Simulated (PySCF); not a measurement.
Static response to an electric field

Species: Ti(CH2SiMe3)2Cl2, C8H22Cl2Si2Ti (singlet state).
Cartesian coordinates in Å at the PBE0-D3(BJ)/def2-SVP level; atoms count from 1:
```
atom  x, y, z in Å
Ti1   -0.048   -0.586   -0.009
C2    -0.338    0.009    1.883
Si3   -2.151    0.193    2.416
C4    -3.218   -1.101    1.560
C5    -2.254   -0.056    4.280
C6    -2.734    1.919    1.962
H7     0.172   -0.783    2.466
H8     0.212    0.958    2.020
H9    -3.256   -0.934    0.472
H10   -4.250   -1.053    1.941
H11   -2.836   -2.120    1.732
H12   -1.924   -1.068    4.562
H13   -1.620    0.669    4.813
H14   -3.290    0.072    4.634
H15   -2.160    2.688    2.504
H16   -2.618    2.100    0.883
H17   -3.797    2.052    2.219
C18    1.846   -0.118   -0.469
Si19   2.247   -0.067   -2.323
C20    1.835    1.642   -2.985
C21    4.085   -0.415   -2.546
C22    1.257   -1.378   -3.242
H23    2.074    0.849    0.015
H24    2.420   -0.919    0.038
H25    0.777    1.889   -2.808
H26    2.021    1.691   -4.070
H27    2.455    2.415   -2.503
H28    4.698    0.318   -1.999
H29    4.344   -1.419   -2.175
H30    4.364   -0.365   -3.611
H31    1.409   -2.380   -2.810
H32    0.177   -1.160   -3.215
H33    1.563   -1.413   -4.300
Cl34  -1.348    0.651   -1.291
Cl35  -0.258   -2.777   -0.096
```

Level: wB97X-D/def2-SVPD (PySCF), static field, nuclei fixed, core orbitals frozen in the response. The polarisability tensor in these axes (au):

```
x   223.73  -2.64 -40.74
y    -2.64 196.26   1.32
z   -40.74   1.32 229.95
```

Task: Give the principal values, the mean and the anisotropy Δα = √{½[(α1 − α2)² + (α2 − α3)² + (α1 − α3)²]}.

Result: Principal values 185.88, 196.26 and 267.81 au; mean 216.65 au = 32.10 Å³ = 35.72 × 10⁻⁴⁰ C²·m²/J; Δα = 77.27 au (36 % of the mean).

Task: What is the dipole moment, and where does it point?

Result: (1.43, 1.10, 1.30) D, 2.22 D in size, pointing from the negative to the positive side. Measured along this direction, the outermost atoms are H32 and H9 at the negative end and H13 and H28 at the positive end.

Task: What depolarisation ratio follows for Rayleigh scattering of linearly polarised light, taking the static tensor?

Result: ρ = 3Δα²/(45ᾱ² + 4Δα²) = 17910.1/(2112107 + 23880.1) = 0.00838.

Task: Give the principal axes and the span of the nuclei along them.

Result: Largest value along (-0.68, 0.04, 0.73), where the nuclei span 11.26 Å; middle along (-0.05, 0.99, -0.10), 5.27 Å; least along (0.73, 0.10, 0.67), 4.28 Å. The response follows the extents in order.

Task: In TDDFT the mean static polarisability is Σ f/ω² over all singlet excitations (ω in hartree). How much of it do the 15 lowest give? Their energies (eV) and oscillator strengths: 3.49, 0.0076; 3.62, 0.0002; 3.66, 0.0003; 3.89, 0.0004; 4.18, 0.0002; 4.31, 0.0008; 4.85, 0.0037; 5.13, 0.0034; 5.37, 0.0007; 5.39, 0.0140; 5.41, 0.0004; 5.55, 0.0086; 5.59, 0.0191; 5.66, 0.2110; 5.69, 0.0184.

Result: They add up to 7.10 au, 3.3 % of the 216.65 au; the largest single term is 4.88 au, from the state at 5.66 eV. Terms in order: 0.46, 0.01, 0.02, 0.02, 0.01, 0.03, 0.11, 0.10, 0.02, 0.36, 0.01, 0.21, 0.45, 4.88, 0.42 au. Higher excitations give the rest. The strengths listed sum to 0.289.

Task: Find the Langevin capture rate constant for H3+ (3.023 u) meeting this molecule (292.012 u), k = 2.342 × 10⁻⁹ cm³/s × √(α in Å³ / reduced mass in u).

Result: The reduced mass is 2.99 u, so k = 7.67 × 10⁻⁹ cm³/s. The formula leaves out the permanent dipole, which adds to the capture rate.

Geometry: PBE0-D3(BJ)/def2-SVP; no solvent, vibrations or thermal averaging.

The TDDFT wB97X-D/def2-SVPD run behind this (35 atoms in its input) took 3.8 min on 2 threads of AMD EPYC 9R45, with a peak memory of 4.7 GiB. The host was shared with other jobs, which can slow a run.
